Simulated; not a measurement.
Results of a calculation; reference values are marked as such.
Isoelectronic series with 4 electrons, each ion in its NIST ground configuration. Code: a radial shooting solver on a logarithmic mesh with Libxc functionals. Model: Dirac Kohn-Sham, PBE, spin-unpolarised, spherical densities, finite nucleus; Fermi nuclear charge, rms radius of each element as measured or else 0.836 A^(1/3) + 0.57 fm. Total energies (hartree) and orbital eigenvalues (eV) (* marks an orbital that is empty in some or all of the ions):

| ion | configuration | E (hartree) | 2p1/2* | 2s1/2 | 1s1/2 |
|---|---|---|---|---|---|
| Tl77+ | [He] 2s2 | -8971.6952 | -23525.69 | -23769.47 | -95515.68 |
| Bi79+ | [He] 2s2 | -9482.6137 | -24926.25 | -25179.44 | -100959.1 |
| At81+ | [He] 2s2 | -10013.5677 | -26386.04 | -26648.82 | -106612.6 |
| Fr83+ | [He] 2s2 | -10565.0014 | -27907.91 | -28179.64 | -112480.1 |
| Ac85+ | [He] 2s2 | -11138.6362 | -29495.11 | -29776.52 | -118579.9 |
| Pa87+ | [He] 2s2 | -11734.8849 | -31151.10 | -31441.67 | -124915.3 |
| Np89+ | [He] 2s2 | -12354.9305 | -32879.75 | -33178.92 | -131498.3 |
| Am91+ | [He] 2s2 | -12999.3610 | -34685.26 | -34991.05 | -138333.8 |
| Bk93+ | [He] 2s2 | -13671.5855 | -36572.87 | -36886.90 | -145458.2 |
| Es95+ | [He] 2s2 | -14370.9476 | -38547.56 | -38866.97 | -152862.6 |
| Md97+ | [He] 2s2 | -15099.6906 | -40615.51 | -40938.07 | -160569.7 |
| Lr99+ | [He] 2s2 | -15859.4701 | -42783.56 | -43105.99 | -168595.9 |
| Db101+ | [He] 2s2 | -16652.9183 | -45059.69 | -45378.99 | -176967.7 |
| Bh103+ | [He] 2s2 | -17481.8322 | -47452.71 | -47763.76 | -185702.5 |

Time and hardware: 14 timed runs behind this took 0.04 s of wall time each, on one thread (processor not recorded).
